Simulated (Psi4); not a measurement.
C₉H₁₁, charge +1, singlet, geometry from GFN2-xTB (a state made from the parent by changing its charge); CCSD(T)/STO-3G (Psi4).

Input for Psi4:
```
memory 2 GB

molecule mol {
1 1
C    -0.799341    2.700150   -0.409669
C    -0.416402    1.406593   -0.213409
C    -1.394587    0.382993    0.027566
C    -1.011676   -0.923257    0.226004
C    -1.995283   -2.011708    0.478465
C     0.362508   -1.224540    0.185788
C     1.362473   -0.261726   -0.046218
C     2.791509   -0.677920   -0.070393
C     0.972568    1.042575   -0.243854
H    -1.839301    2.990619   -0.389947
H    -0.076747    3.481736   -0.592043
H    -2.437872    0.660482    0.049736
H    -1.909602   -2.781648   -0.286850
H    -3.013306   -1.634939    0.481918
H    -1.794262   -2.485810    1.437983
H     0.666645   -2.251909    0.341661
H     2.952553   -1.426861   -0.844349
H     3.448306    0.165519   -0.258977
H     3.067892   -1.131024    0.880483
H     1.705079    1.814871   -0.425299
}

set {
  basis sto-3g
  reference rhf
}

energy('ccsd(t)')
print_variables()
```

Predict the main parts of the log of this Psi4 run.


```
   => Loading Basis Set <=

    Name: STO-3G
    Role: ORBITAL
    Keyword: BASIS

         ---------------------------------------------------------
                                   SCF
               by Justin Turney, Rob Parrish, Andy Simmonett
                          and Daniel G. A. Smith
                              RHF Reference
         ---------------------------------------------------------

  ==> Geometry <==

    Molecular point group: c1
    Full point group: C1

    Geometry (in Angstrom), charge = 1, multiplicity = 1:

       Center              X                  Y                   Z               Mass
    ------------   -----------------  -----------------  -----------------  -----------------
         C           -0.792930791793     2.678496594971    -0.406383658171    12.000000000000
         C           -0.409991791793     1.384939594971    -0.210123658171    12.000000000000
         C           -1.388176791793     0.361339594971     0.030851341829    12.000000000000
         C           -1.005265791793    -0.944910405029     0.229289341829    12.000000000000
         C           -1.988872791793    -2.033361405029     0.481750341829    12.000000000000
         C            0.368918208207    -1.246193405029     0.189073341829    12.000000000000
         C            1.368883208207    -0.283379405029    -0.042932658171    12.000000000000
         C            2.797919208207    -0.699573405029    -0.067107658171    12.000000000000
         C            0.978978208207     1.020921594971    -0.240568658171    12.000000000000
         H           -1.832890791793     2.968965594971    -0.386661658171     1.007825032230
         H           -0.070336791793     3.460082594971    -0.588757658171     1.007825032230
         H           -2.431461791793     0.638828594971     0.053021341829     1.007825032230
         H           -1.903191791793    -2.803301405029    -0.283564658171     1.007825032230
         H           -3.006895791793    -1.656592405029     0.485203341829     1.007825032230
         H           -1.787851791793    -2.507463405029     1.441268341829     1.007825032230
         H            0.673055208207    -2.273562405029     0.344946341829     1.007825032230
         H            2.958963208207    -1.448514405029    -0.841063658171     1.007825032230
         H            3.454716208207     0.143865594971    -0.255691658171     1.007825032230
         H            3.074302208207    -1.152677405029     0.883768341829     1.007825032230
         H            1.711489208207     1.793217594971    -0.422013658171     1.007825032230

  Running in c1 symmetry.

  Rotational constants: A =      0.06277  B =      0.05880  C =      0.03070 [cm^-1]
  Rotational constants: A =   1881.76329  B =   1762.71688  C =    920.42488 [MHz]
  Nuclear repulsion =  410.737435644679010

  Charge       = 1
  Multiplicity = 1
  Electrons    = 64
  Nalpha       = 32
  Nbeta        = 32

  ==> Algorithm <==

  SCF Algorithm Type is PK.
  DIIS enabled.
  MOM disabled.
  Fractional occupation disabled.
  Guess Type is SAD.
  Energy threshold   = 1.00e-08
  Density threshold  = 1.00e-08
  Integral threshold = 1.00e-12

  ==> Primary Basis <==

  Basis Set: STO-3G
    Blend: STO-3G
    Number of shells: 38
    Number of basis functions: 56
    Number of Cartesian functions: 56
    Spherical Harmonics?: true
    Max angular momentum: 1

  ==> Integral Setup <==

  Using in-core PK algorithm.
   Calculation information:
      Number of atoms:                  20
      Number of AO shells:              38
      Number of primitives:            114
      Number of atomic orbitals:        56
      Number of basis functions:        56

      Integral cutoff                 1.00e-12
      Number of threads:                 1

  Performing in-core PK
  Using 2548812 doubles for integral storage.
  We computed 243284 shell quartets total.
  Whereas there are 274911 unique shell quartets.

  ==> DiskJK: Disk-Based J/K Matrices <==

[...]
  @RHF Final Energy:  -342.82541308091504
    Total Energy =                       -342.8254130809150411
[...]
     7        -0.617236342270815    4.536e-04    0.009843    0.068300    0.068300    0.228216
     8        -0.617245570990439    2.002e-04    0.009858    0.068462    0.068462    0.228297
     9        -0.617248109452537    7.838e-05    0.009860    0.068488    0.068488    0.228301
    10        -0.617247629974276    4.015e-05    0.009862    0.068509    0.068509    0.228303
    11        -0.617247458725594    1.617e-05    0.009862    0.068511    0.068511    0.228301
    12        -0.617247043194596    5.039e-06    0.009862    0.068512    0.068512    0.228300
    13        -0.617247132249321    2.108e-06    0.009862    0.068512    0.068512    0.228300
    14        -0.617247188522198    9.272e-07    0.009862    0.068512    0.068512    0.228299
    15        -0.617247204402903    3.054e-07    0.009862    0.068512    0.068512    0.228299
    16        -0.617247213927364    1.241e-07    0.009862    0.068512    0.068512    0.228299
    17        -0.617247215075251    5.482e-08    0.009862    0.068512    0.068512    0.228299

    Iterations converged.

    Largest TIA Amplitudes:
             30   2         0.0532501751
             30   0         0.0360312242
             31   1         0.0294892034
             27   2         0.0167745777
             27   0         0.0162008320
             27   3         0.0128661851
             22   3         0.0067642541
             19  11        -0.0058113873
             22   0         0.0052557811
             19  19        -0.0050879805

    Largest TIjAb Amplitudes:
     30  30   0   0        -0.1280253675
     31  31   1   1        -0.1080253745
     31  31   0   0        -0.0681992635
     30  30   2   2        -0.0612751681
     31  31   0   3         0.0433342319
     31  31   3   0         0.0433342319
     27  30   0   2        -0.0416081789
     30  27   2   0        -0.0416081789
     30  30   0   3        -0.0381788056
     30  30   3   0        -0.0381788056

    SCF energy       (wfn)                    = -342.825413080915041
    Reference energy (file100)                = -342.825413080915780

    Opposite-spin MP2 correlation energy      =   -0.418299914091791
    Same-spin MP2 correlation energy          =   -0.094079724240741
    Singles MP2 correlation energy            =   -0.000000000000000
    MP2 correlation energy                    =   -0.512379638332532
      * MP2 total energy                      = -343.337792719248284

    Opposite-spin CCSD correlation energy     =   -0.537351076556834
    Same-spin CCSD correlation energy         =   -0.079896138518418
    Singles CCSD correlation energy           =    0.000000000000000
    CCSD correlation energy                   =   -0.617247215075251
      * CCSD total energy                     = -343.442660295991004

            **************************
            *                        *
            *        CCTRIPLES       *
            *                        *
            **************************

    Wave function   =    CCSD_T
    Reference wfn   =      RHF

    Nuclear Rep. energy (wfn)                =  410.737435644679010
    SCF energy          (wfn)                = -342.825413080915041
    Reference energy    (file100)            = -342.825413080915780
    CCSD energy         (file100)            =   -0.617247215075251
    Total CCSD energy   (file100)            = -343.442660295991004

    Number of ijk index combinations:             5984
    Approx. words needed per explicit thread:           55296
    Number of threads for explicit ijk threading:    1

    MKL num_threads set to 1 for explicit threading.

    (T) energy                                =   -0.016337526913436
      * CCSD(T) total energy                  = -343.458997822904450

  Variable Map:
  ----------------------------------------------------------------------------
[...]
  Array Variable Map:
  ----------------------------------------------------------------------------
[...]
[...]
```
